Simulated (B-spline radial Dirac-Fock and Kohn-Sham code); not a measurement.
## Binding energies of Th⁶²⁺ at several levels of theory

System: thorium as Th⁶²⁺, [Ar] 3d10.

The density-functional columns are spherical, spin-unpolarised Dirac-Kohn-Sham results without Breit or QED terms: −ε is minus the orbital energy of the initial state and ΔSCF the difference of two total energies. The reference in the last column comes from ΔSCF Dirac-Fock with Breit, self-energy and vacuum polarisation, finite nucleus, configuration average. All numbers are from a B-spline atomic structure program, in eV; a selection of levels is shown. For the 1s level of heavy atoms much of the gap between ΔSCF and the reference is the Breit and QED part, -678.6 eV here; for other levels the error of the functional can be larger.

| level | LDA −ε | LDA ΔSCF | Dirac-Fock |
| --- | --- | --- | --- |
| K | 113500.4 | 114288.8 | 113611.5 |
| L1 | 24119.4 | 24303.9 | 24333.5 |
| L2 | 23428.5 | 23658.0 | 23572.6 |
| L3 | 19977.2 | 20166.1 | 20157.6 |
| M1 | 8682.8 | 8759.8 | 8808.2 |
| M2 | 8375.8 | 8457.9 | 8476.6 |
| M3 | 7545.1 | 7619.0 | 7646.4 |
| M4 | 7066.0 | 7151.4 | 7143.3 |
| M5 | 6891.7 | 6974.4 | 6972.3 |

For the outermost level NIST gives 6972 ± 15 eV (theoretical); the differences from it are LDA −ε -80.31, LDA ΔSCF +2.35, Dirac-Fock +0.27 eV.

Values without a named source are computed, but for edge energies of neutral atoms, which are taken from tables.
